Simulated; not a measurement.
All-electron atom: the protactinium ion Pa37+ in [Kr] 4d10 4f8 (the NIST ground configuration).

Method: Dirac Kohn-Sham, exchange-only PBE, spin-unpolarised, spherical densities, finite nucleus; open shells fill j = l - 1/2 first; Fermi nuclear charge, rms radius 5.6995 fm; computed with a radial shooting solver on a logarithmic mesh with Libxc functionals.

Energy parts (hartree):
total: -26535.7170
kinetic: 32408.2016
electron-nucleus: -65595.1709
Hartree: 7061.9568
exchange: -410.7045

Orbitals (lengths in bohr, moments of r in powers of bohr; <r^-3> diverges for s and p1/2; r(90%) holds 90 % of the orbital's charge):
orbital  occ.  eigenvalue (hartree)  <r^-3>  r(90%)
1s1/2       2             -4189.360       -  0.0257
2s1/2       2             -819.7065       -  0.0909
2p1/2       2             -792.7392       -  0.0788
2p3/2       4             -659.4347   33980  0.0921
3s1/2       2             -242.5619       -   0.220
3p1/2       2             -230.2050       -   0.212
3p3/2       4             -199.3687    8459   0.237
3d3/2       4             -179.5487    1503   0.212
3d5/2       6             -173.2403    1164   0.219
4s1/2       2             -94.64280       -   0.451
4p1/2       2             -89.05672       -   0.452
4p3/2       4             -80.34082    2447   0.494
4d3/2       4             -71.40169   418.4   0.494
4d5/2       6             -69.70955   318.2   0.506
4f5/2       6             -58.30745   82.79   0.486
4f7/2       2             -57.82806   78.01   0.491
5s1/2       0             -49.00085       -   0.810
5p1/2       0             -46.48539       -   0.824
5p3/2       0             -43.34227   909.4   0.882

The highest occupied level is 4f7/2 at -1573.6 eV. The electron density at the nucleus is 5.712e+06 e/bohr^3. The density falls to 0.001 e/bohr^3 at r = 1.03 bohr. Summed over all electrons, <r^2> = 3.751 bohr^2, which gives a Langevin (diamagnetic) susceptibility term of -2.97 x 10^-6 cm^3/mol. For comparison, the ionisation energy in NIST's Atomic Spectra Database is 1600 eV (theoretical). In exact Kohn-Sham theory the highest level is minus the ionisation energy, but local and semilocal functionals leave it too shallow, through self-interaction and a potential that decays too fast; potentials with the right tail come closer.

Beside tabulated values, note that spin-unpolarised runs miss the spin-polarisation part of the exchange energy of open shells.

The calculation behind this needed 0.12 s on one thread (processor not recorded).
